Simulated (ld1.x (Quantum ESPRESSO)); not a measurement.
## Building the TM potential for silver (PBE, scalar-relativistic).

```json
{"Element": "Ag", "Generator": "ld1.x (Quantum ESPRESSO) 7.5", "Type": "norm-conserving Troullier–Martins (Kleinman–Bylander form)", "Functional": "PBE", "Relativity": "scalar-relativistic", "Frozen core": "[Kr]", "Valence charge": "11", "Reference configuration": "4d10 5s1 5p0", "Partial waves": "5s (bound): rc 1.85 bohr; 5p (bound, empty): rc 2.45 bohr; 4d (bound): rc 1.80 bohr", "Local potential": "the d channel", "Core correction": "Bessel-smoothed model core inside 1.75 bohr"}
```

All-electron outer shells of the reference configuration (PBE, scalar-relativistic, ld1.x):

| shell | level (eV) | outermost node (bohr) | outermost maximum (bohr) |
| --- | --- | --- | --- |
| 4s | -95.05 | 0.44 | 0.82 |
| 4p | -58.57 | 0.44 | 0.87 |
| 4d | -7.44 | 0.43 | 1.04 |
| 5s | -4.40 | 1.11 | 2.49 |
| 5p | -0.74 | 1.25 | 3.86 |

Problem. Estimate the cutoffs (Ry, on a coarse ladder) from which the occupation-weighted sum of valence levels, in a spherical-Bessel basis at the reference potential, stays within 10 and 1 mRy of its value at 400 Ry.

Solution. 60 Ry and 90 Ry.

Problem. What does a ghost test show?

Solution. Ghost states, extra bound levels that the all-electron valence spectrum of the same l lacks: s at -91.5 eV, p at -29.0 eV. A true bound ghost makes a file unfit for plane-wave use.

Problem. Which valence shell sets the plane-wave cutoff?

Solution. 4d: its level needs 60 Ry to come within 1 mRy, against 35 Ry for 5s.

Its largest configuration-test error is -931 meV (4d7 5s0 5p0). 1 of 7 tests not solved or not reliable. Not counted: 4d9 5s1 5p1 (solver errors, printed error -2.5 eV).

Run time: the run behind this took 3.7 s (wall time) on one thread (processor not recorded).
